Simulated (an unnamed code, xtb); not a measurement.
## Relative energy of two structures of C3H7Be

We compare I, a doublet given by its coordinates, with II, `[Be][CH2]CC`, a doublet. Both are isolated molecules in the gas phase, relaxed with PBE0-D3(BJ)/def2-SVP; the shapes shown needn't be the lowest conformers.

I (Å):

```xyz
11

C    -1.6060    1.1123   -0.0959
C    -2.4638    0.1548    0.5334
C     0.6536   -1.0884    1.2806
Be   -0.6902   -0.2286    0.7355
H    -1.4473    1.0826   -1.1802
H    -1.4109    2.0785    0.3838
H    -2.9296    0.3811    1.4995
H    -2.9650   -0.6150   -0.0648
H     1.5583   -0.9191    0.6708
H     0.4823   -2.1789    1.3137
H     0.9161   -0.7890    2.3127
```

Close contacts (Å): C1–C2 1.43, C1–Be4 1.82, C2–Be4 1.83, C3–Be4 1.69, C1–H5 1.10, C1–H6 1.10, C2–H7 1.10, C2–H8 1.10, C3–H9 1.10, C3–H10 1.10, C3–H11 1.11.

II (Å):

```xyz
11

C     0.8569    0.3190   -0.3250
C    -0.1399    1.2185    0.4178
C     2.1942    0.1759    0.3882
Be   -1.6685    1.4465   -0.2953
H     0.4184   -0.6838   -0.4728
H     1.0313    0.7129   -1.3419
H     0.3092    2.2214    0.5742
H    -0.3040    0.8250    1.4425
H     2.0621   -0.2559    1.3936
H     2.6817    1.1562    0.5149
H     2.8884   -0.4745   -0.1675
```

Quicker runs give these differences E(II) − E(I): GFN2-xTB +0.087 eV; HF/STO-3G −0.433 eV (at GFN2-xTB geometries); r2SCAN-D4/def2-SVP +0.304 eV (at GFN2-xTB geometries).

Estimate which is lower in electronic energy at CCSD(T)/def2-SVP + ΔMP2/def2-TZVPP, and by roughly how much.

Not settled: CCSD(T)/def2-SVP + ΔMP2/def2-TZVPP gives E(II) − E(I) = +0.309 eV, but this leans on the basis-set step: CCSD(T) alone gives −0.015 eV.

The same difference at several levels:

```tsv
level	geometry	E(II) − E(I) (eV)	departure from the last row (eV)	job, with rough time for the two
GFN2-xTB	GFN2-xTB	+0.087	−0.222	optimisation
HF/STO-3G	GFN2-xTB	−0.433	−0.742	single point, 0.34 s
r2SCAN-D4/def2-SVP	GFN2-xTB	+0.304	−0.005	single point, 3.2 s
PBE0-D3(BJ)/def2-SVP	PBE0-D3(BJ)/def2-SVP	+0.358	+0.049	optimisation, 38 s
HF/def2-SVP	PBE0-D3(BJ)/def2-SVP	−0.056	−0.365	part of the CCSD(T) run
MP2/def2-SVP	PBE0-D3(BJ)/def2-SVP	−0.034	−0.343	part of the CCSD(T) run
CCSD(T)/def2-SVP	PBE0-D3(BJ)/def2-SVP	−0.015	−0.324	single point
CCSD(T)/def2-SVP + ΔMP2/def2-TZVPP	PBE0-D3(BJ)/def2-SVP	+0.309		single point, 38 s
```

HF/STO-3G, HF/def2-SVP, MP2/def2-SVP put the two in the other order. CCSD(T)/def2-SVP finds them nearly level. The largest departure from CCSD(T)/def2-SVP + ΔMP2/def2-TZVPP is that of HF/STO-3G, 0.742 eV. A small imaginary or near-zero mode remains, so no thermal terms are given. The last row adds to CCSD(T) the change of the MP2 difference between the two basis sets, here +0.324 eV, a large step that makes the value less sure.

Open shells are spin-unrestricted. The correlated steps freeze 3 core orbitals; the last core shell of Be is correlated, in a basis made for valence electrons. Run with the unnamed code, xtb 6.7.1; the last row on 2 threads of Intel(R) Xeon(R) Platinum 8488C (Sapphire Rapids) on a shared host.
